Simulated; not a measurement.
The numbers below are computed, except where a source is named.
All-electron atom: Rn2.6+ in [Ar] 3d10 4s2 4p(up 3, down 2.4) 4d10 4f14 5s2 5p6 5d10 6s2 6p4 (fractional occupations, a model configuration). Code: a radial shooting solver on a logarithmic mesh with Libxc functionals. Model: scalar-relativistic Kohn-Sham, PBE, spin-polarised, spherical densities, point nucleus; open shells are filled with parallel spins first (spin-orbit coupling, left out, can overturn this in heavy ions).

Unscreened Slater integrals over Kohn-Sham orbitals (cm^-1). They are taken over the spin-up orbitals.

\begin{tabular}{lr}
integral & value \\ \hline
F0(6p,6p) & 92304 \\
F2(6p,6p) & 50883 \\
F0(6p,6s) & 100350 \\
G1(6p,6s) & 63476 \\
F0(6p,5d) & 112290 \\
F2(6p,5d) & 37364 \\
G1(6p,5d) & 12441 \\
G3(6p,5d) & 11380 \\
F0(6s,6s) & 112200 \\
F0(6s,5d) & 132090 \\
G2(6s,5d) & 24730 \\
F0(5d,5d) & 187880 \\
F2(5d,5d) & 99343 \\
F4(5d,5d) & 67160 \\
\end{tabular}

Derived for the open shells (J is the average intra-shell exchange parameter used in DFT+U). 6p: J = F2/5 = 10180 cm^-1.

The calculation behind this took 0.35 s (wall time) on one thread (processor not recorded).
